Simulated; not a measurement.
Reaction (formal exchange of groups at a B–C bond): `CCCBN` + `[SiH3][SiH2]I` → `NB[SiH2][SiH3]` + `CCCI`

Program: an electronic-structure code. Geometries: PBE0-D4/def2-TZVP. ΔE: electronic, gas phase. CCSD(T)/CBS adds triple-zeta CCSD(T) − MP2 to the extrapolated MP2 energy (def2 sets, frozen cores). DFT in def2-TZVPP. Elements past krypton have def2 core potentials. For I outer-core shells are correlated without core-valence functions, which leaves a few kJ/mol of doubt a bond. Each species was taken in one conformer, which may not be the lowest.

`CCCBN`:

```xyz
15

C    -0.114    0.641    1.933
C     0.812   -0.129    1.007
C     0.086   -0.788   -0.171
B    -0.489    0.205   -1.248
N    -0.389   -0.068   -2.609
H    -0.869   -0.021    2.366
H     0.438    1.098    2.758
H    -0.641    1.437    1.403
H     1.337   -0.896    1.586
H     1.591    0.544    0.629
H    -0.760   -1.367    0.229
H     0.745   -1.525   -0.646
H    -1.042    1.228   -0.944
H     0.057   -0.894   -2.973
H    -0.763    0.535   -3.321
```

`[SiH3][SiH2]I`:

```xyz
8

Si   -0.535   -0.066    1.098
Si    0.353   -0.141   -1.060
I     1.932    1.719   -1.283
H    -1.505   -1.178    1.296
H    -1.228    1.233    1.293
H     0.570   -0.196    2.082
H     1.100   -1.398   -1.320
H    -0.688    0.027   -2.106
```

`NB[SiH2][SiH3]`:

Cartesian coordinates in Å:
```
N 1.069 1.281 1.758
B 1.234 0.596 0.565
Si 0.086 -0.994 0.106
Si -1.410 -0.445 -1.611
H 0.404 1.016 2.465
H 1.611 2.094 2.004
H 2.064 1.002 -0.200
H -0.722 -1.465 1.274
H 0.905 -2.148 -0.366
H -0.672 0.018 -2.818
H -2.253 -1.610 -2.000
H -2.315 0.655 -1.176
```

`CCCI`:

```xyz
11

C     0.617   -0.083   -1.151
C     0.118   -0.618    0.178
C    -0.473    0.429    1.092
I    -2.284    1.300    0.320
H     1.076   -0.877   -1.743
H    -0.200    0.344   -1.735
H     1.366    0.700   -1.003
H    -0.611   -1.417    0.016
H     0.954   -1.072    0.727
H     0.198    1.274    1.243
H    -0.762    0.020    2.057
```

```json
{"level": "PBE0-D4", "ΔE (eV)": "1.29"}
{"level": "HF/def2-TZVPP", "ΔE (eV)": "1.49"}
{"level": "SCS-MP2/def2-TZVPP", "ΔE (eV)": "1.30"}
{"level": "CCSD(T)/def2-TZVPP", "ΔE (eV)": "1.24"}
{"level": "SCS-MP2/def2-QZVPP", "ΔE (eV)": "1.33"}
{"level": "HF/CBS(def2)", "ΔE (eV)": "1.49"}
{"level": "MP2/CBS(def2)", "ΔE (eV)": "1.37"}
{"level": "CCSD/CBS(def2)", "ΔE (eV)": "1.34"}
```

(1) What does CCSD(T)/CBS give? (An estimate is asked.)

Largest T1 diagnostic among the species: 0.014.

Results:

(1) The calculation gave: +1.29 eV. The listed levels differ from it by 0.00, 0.20, 0.01, -0.05, 0.04, 0.20, 0.08, 0.05 eV.

In def2-TZVPP, CCSD(T) changes the Hartree–Fock value by −0.24 eV (the triples alone add −0.05 eV) and MP2 changes it by −0.16 eV. From PBE to PBE0 (25 % exact exchange), in def2-TZVPP and without D4, ΔE moves by +0.10 eV.

CCSD(T)/CBS has its own doubt, a few kJ/mol and more with outer-core shells, so smaller differences from it don't rank the levels.

Wall times of runs on species here (8 to 15 atoms): PBE0-D4/def2-TZVPP single point (4 runs), 1.5 to 4.2 s each on 2 to 4 threads; MP2/def2-QZVPP single point (4 runs), 16 to 25 s each on 2 to 4 threads; PBE0-D4/def2-TZVP relaxation (4 runs), 18 to 37 s each on 2 to 4 threads; PBE0-D4/def2-TZVP vibrational analysis, 2.3 min on 2 threads; CCSD(T)/def2-TZVPP single point (4 runs), 53 s to 10 min each on 2 to 4 threads. They ran on various Arm Neoverse and Intel Xeon processors. The hosts were shared, and the program was a development build.
